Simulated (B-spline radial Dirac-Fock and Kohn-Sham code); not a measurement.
# Compton profile of Ra²⁴⁺

System: the Ra²⁴⁺ ion, configuration [Kr] 4d10 4f14 5s2 5p2.

These are calculated numbers from a radial atomic solver; the model is the impulse approximation on configuration-average Dirac-Fock orbitals. pz is in atomic units of momentum; subshell profiles are per electron, for a selection of subshells; open shells are spread over both j values by their weights.

```
  pz   J total   J 2p3/2   J 3p1/2   J 3d3/2   J 5p3/2
   0     3.627    0.0160    0.0363    0.0258     0.159
0.28     3.615    0.0160    0.0363    0.0258     0.159
 0.4     3.602    0.0160    0.0363    0.0258     0.159
0.57     3.576    0.0160    0.0363    0.0258     0.158
0.81     3.527    0.0160    0.0363    0.0258     0.157
 1.1     3.450    0.0160    0.0363    0.0258     0.153
 1.6     3.286    0.0160    0.0363    0.0258     0.136
 2.3     3.037    0.0160    0.0362    0.0258    0.0971
 3.3     2.728    0.0160    0.0360    0.0257    0.0412
 4.6     2.384    0.0160    0.0352    0.0257    0.0166
 6.5     1.821    0.0159    0.0327    0.0254    0.0139
 9.3     1.124    0.0157    0.0259    0.0241   0.00336
  13    0.6461    0.0149    0.0152    0.0200   0.00166
  19    0.3144    0.0126   0.00419    0.0114  0.000651
  26    0.1582   0.00913   0.00143   0.00464  0.000129
  37   0.06599   0.00451   0.00126  0.000974  0.000102
  53   0.02478   0.00138  0.000642  0.000117  3.99e-05
  75  0.009355  0.000282  0.000184  1.06e-05  7.95e-06
```

J(0) = 3.627. The 5s1/2 subshell gives the largest part, 13 %.

Mean momentum ⟨p⟩ by subshell (a.u.): 1s1/2 102, 2s1/2 36.5, 2p1/2 47.5, 2p3/2 39.2, 3s1/2 18.2, 3p1/2 21.7, 3p3/2 19.2, 3d3/2 23.1, 3d5/2 22.3, 4s1/2 9.72, 4p1/2 10.9, 4p3/2 9.92, 4d3/2 11.2, 4d5/2 10.8, 4f5/2 11.8, 4f7/2 11.7, 5s1/2 5.35, 5p1/2 5.81, 5p3/2 5.44.
